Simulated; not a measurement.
`[CH3][AlH][CH]1CC1` → `CC/C=[CH]/[AlH2]`  (isomerisation)

Gas-phase electronic energies from the program, PBE0-D4/def2-TZVP geometries. CBS: MP2 limit from def2 TZ/QZ plus the TZ coupled-cluster correction, frozen cores. Functionals use def2-TZVPP. One conformer a species, not always the lowest.

CCSD(T)/CBS gives +1.1 kcal/mol.

Question: Another level gave +0.7 kcal/mol. Which?
A. HF/def2-TZVPP
B. PBE/def2-TZVPP
C. PBE0/def2-TZVPP
D. CCSD/def2-TZVPP

Answer: D. CCSD/def2-TZVPP 0.7, PBE0 4.6, HF/def2-TZVPP -4.8, PBE 3.6 kcal/mol.

Largest T1 diagnostic among the species: 0.010.

In def2-TZVPP, CCSD(T) changes the Hartree–Fock value by +5.6 kcal/mol (the triples alone add +0.0 kcal/mol) and MP2 changes it by +8.6 kcal/mol. From PBE to PBE0 (25 % exact exchange), in def2-TZVPP and without D4, ΔE moves by +1.0 kcal/mol.

CCSD(T)/CBS has its own doubt, a few kJ/mol and more with outer-core shells, so smaller differences from it don't rank the levels.

Wall times of runs on species here (14 atoms): PBE0-D4/def2-TZVPP single point (2 runs), 3.4 to 3.8 s each; CCSD(T)/def2-TZVPP single point (2 runs), 3.8 to 4.1 min each. They ran on 4 threads of Arm Neoverse V1. The hosts were shared, and the program was a development build.
